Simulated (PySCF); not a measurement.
**Name the molecule from its bond curve**

A diatomic of charge 0 contains Cm. Its octet curve at PBE0 in a double-zeta basis (spin-free X2C with a Gaussian nucleus, PySCF), in eV from the separated fragments:

```csv
R (Å),E (eV)
2.034,-1.520
2.128,-2.306
2.223,-2.740
2.294,-2.891
2.365,-2.930
2.436,-2.881
2.531,-2.720
2.649,-2.420
2.791,-1.991
2.980,-1.408
```

The fit gives ωe = 417 cm⁻¹ and the rotational constant Bₑ = 0.1102 cm⁻¹.

Problem. Which atom is the partner?

Solution. The minimum lies at 2.358 Å, so the reduced mass is 16.8576 u Å² cm⁻¹/(Bₑ·Re²) = 27.51 u. With Cm at 247.07 u the partner weighs about 31.0 u: P. The molecule is CmP.

These are scalar-relativistic numbers at best; spin–orbit coupling would shift them, the dissociation energy most. With d or f electrons several states lie close, and the lowest PBE0 determinant need not be the measured ground state.
